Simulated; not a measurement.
`FC([SiH3])Cl` + `O[SiH2][SiH3]` → `[SiH3]O[SiH2][SiH3]` + `FCCl` at 600 K and 1 bar (ligand exchange at the Si–C bond).

Program: an electronic-structure code. Geometries: PBE0-D4/def2-TZVP. ΔE: electronic, gas phase. CBS: MP2 limit from def2 TZ/QZ plus the TZ coupled-cluster correction, frozen cores. This one scheme is used for every species. One conformer a species, not always the lowest.

| species | CCSD(T)/CBS energy (Eh) | H − E (kJ/mol) | S (J/(mol·K)) |
| --- | --- | --- | --- |
| `FC([SiH3])Cl` | -889.08323 | 168.9 | 391.6 |
| `O[SiH2][SiH3]` | -656.96789 | 201.2 | 404.4 |
| `[SiH3]O[SiH2][SiH3]` | -947.28799 | 261.8 | 505.5 |
| `FCCl` | -598.81139 | 110.6 | 304.1 |

H − E and S are ideal-gas, rigid-rotor, harmonic terms from PBE0-D4/def2-TZVP, for one conformer and one mirror image of each species. 1 Eh = 2625.50 kJ/mol, R = 8.31446 J/(mol·K).

By hand: ΔE, ΔH, ΔS and ΔG.

ΔE = (-947.28799) + (-598.81139) − (-889.08323) − (-656.96789) = -0.04826 Eh = -126.7 kJ/mol. Δ(H − E) = 261.8 + 110.6 − 168.9 − 201.2 = 2.3, so ΔH = -124.4 kJ/mol. ΔS = 505.5 + 304.1 − 391.6 − 404.4 = 13.6 J/(mol·K). ΔG = -124.4 − 600 × (13.6)/1000 = -132.6 kJ/mol.

By hand: the equilibrium constant, and the temperature at which ΔG would vanish if ΔH and ΔS stayed fixed.

log₁₀ K = −ΔG/(RT ln 10) = 11.5. ΔH and −TΔS have one sign here, so there is no such temperature.

The number of gas molecules stays the same, so ΔS is small and ΔH decides. A doubt of 5 kJ/mol in ΔE shifts log₁₀ K by 0.4 here. Other conformers and mirror images would add mixing entropy, several J/(mol·K) or more a flexible species. Modes under 60 cm⁻¹, often nearly free rotors, make the harmonic entropy too high. These are equilibria of isolated gas molecules and say nothing of rates. Largest T1 diagnostic: 0.012 (customary marks: 0.02 for closed shells, 0.045 for open ones).

Wall-clock times of runs on species here (5 to 12 atoms): PBE0-D4/def2-TZVP relaxation (3 runs), 21 s to 3.1 min each; PBE0-D4/def2-TZVP vibrational analysis (4 runs), 9.5 s to 2.3 min each. They ran on 2 to 4 threads of various AMD EPYC and Arm Neoverse processors (where recorded). Some hosts were shared with other jobs. The program was a development build.
